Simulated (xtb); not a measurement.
xtb was given this input:
```
$ xtb mol.xyz --gfn 0 --chrg -1 --json

# file mol.xyz
11

N      1.87706998    -0.29781670    -0.49973457
C      0.76430072    -0.21739280     0.29107002
C     -0.62677015     0.08824068    -0.41634135
N     -1.73482218     0.15988190     0.54308119
H      1.99330244     0.60852455    -0.99256899
H      0.75706169     0.61078428     1.16190834
H      0.63207592    -1.17262956     0.83095064
H     -0.84864804    -0.70791377    -1.13450634
H     -0.50843994     1.02901081    -0.98222097
H     -1.36936062     0.61281646     1.38175520
H     -2.47690952     0.75986370     0.18288362
```

**Question.** What is the computed total energy (GFN0-xTB (xtb))?

**Answer.** -15.4403 Eh

**Question.** Give the HOMO-LUMO gap at the level GFN0-xTB.

**Answer.** 6.36 eV

**Question.** What is the computed partial charges in atom order (GFN0-xTB)?

**Answer.** N1 -1.14, C2 0.34, C3 0.18, N4 -1.23, H5 0.33, H6 -0.06, H7 0.01, H8 0.02, H9 -0.04, H10 0.31, H11 0.30
